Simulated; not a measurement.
Db2+, configuration [Rn] 5f14 6d2 7s1.

All-electron calculation, Dirac Kohn-Sham, PBE, spin-unpolarised, spherical densities, finite nucleus; open shells fill j = l - 1/2 first; Fermi nuclear charge, rms radius 5.96 fm (estimated from 0.836 A^(1/3) + 0.57 fm). Program: a radial shooting solver on a logarithmic mesh with Libxc functionals.

Energy parts (eV):
| part | energy |
|---|---|
| total | -1080792.30 |
| kinetic | 1445516.36 |
| electron-nucleus | -2901717.18 |
| Hartree | 392189.87 |
| exchange-correlation | -16781.34 |

Orbitals (lengths in bohr, moments of r in powers of bohr):
| orbital | occ. | eigenvalue (eV) | <r^2> | <1/r> |
|---|---|---|---|---|
| 1s1/2 | 2 | -161092.1 | 0.0001759 | 159.1 |
| 2s1/2 | 2 | -31752.56 | 0.002528 | 41.68 |
| 2p1/2 | 2 | -30832.06 | 0.001673 | 41.91 |
| 2p3/2 | 4 | -23260.60 | 0.002825 | 26.61 |
| 3s1/2 | 2 | -8354.327 | 0.01652 | 14.85 |
| 3p1/2 | 2 | -7915.773 | 0.01457 | 14.82 |
| 3p3/2 | 4 | -6112.414 | 0.02056 | 10.75 |
| 3d3/2 | 4 | -5424.834 | 0.01516 | 10.65 |
| 3d5/2 | 6 | -5092.919 | 0.01671 | 9.961 |
| 4s1/2 | 2 | -2302.185 | 0.07477 | 6.357 |
| 4p1/2 | 2 | -2093.183 | 0.07317 | 6.262 |
| 4p3/2 | 4 | -1593.071 | 0.09801 | 4.873 |
| 4d3/2 | 4 | -1265.440 | 0.09431 | 4.703 |
| 4d5/2 | 6 | -1179.534 | 0.1016 | 4.459 |
| 4f5/2 | 6 | -748.0634 | 0.08959 | 4.233 |
| 4f7/2 | 8 | -723.5314 | 0.09290 | 4.142 |
| 5s1/2 | 2 | -564.0488 | 0.2983 | 2.910 |
| 5p1/2 | 2 | -474.6085 | 0.3140 | 2.802 |
| 5p3/2 | 4 | -339.4901 | 0.4205 | 2.263 |
| 5d3/2 | 4 | -208.9262 | 0.4943 | 2.048 |
| 5d5/2 | 6 | -189.2382 | 0.5360 | 1.948 |
| 5f5/2 | 6 | -41.9173 | 0.9382 | 1.486 |
| 5f7/2 | 8 | -38.5814 | 0.9971 | 1.443 |
| 6s1/2 | 2 | -100.1218 | 1.384 | 1.229 |
| 6p1/2 | 2 | -71.6804 | 1.668 | 1.108 |
| 6p3/2 | 4 | -48.9008 | 2.458 | 0.8759 |
| 6d3/2 | 2 | -19.2548 | 5.113 | 0.6049 |
| 6d5/2 | 0 | -17.7800 | 5.764 | 0.5665 |
| 7s1/2 | 1 | -20.4438 | 8.609 | 0.4561 |

The highest occupied level is 6d3/2 at -19.255 eV. The density falls to 0.001 e/bohr^3 at r = 4.09 bohr. For comparison, the ionisation energy in NIST's Atomic Spectra Database is 23 eV (theoretical). In exact Kohn-Sham theory the highest level is minus the ionisation energy, but local and semilocal functionals leave it too shallow, through self-interaction and a potential that decays too fast; potentials with the right tail come closer. The electron density at the nucleus is 1.878e+07 e/bohr^3.

Beside tabulated values, note that spin-unpolarised runs miss the spin-polarisation part of the exchange energy of open shells.

Timing: the calculation behind this took 0.16 s of wall time on one thread (processor not recorded).
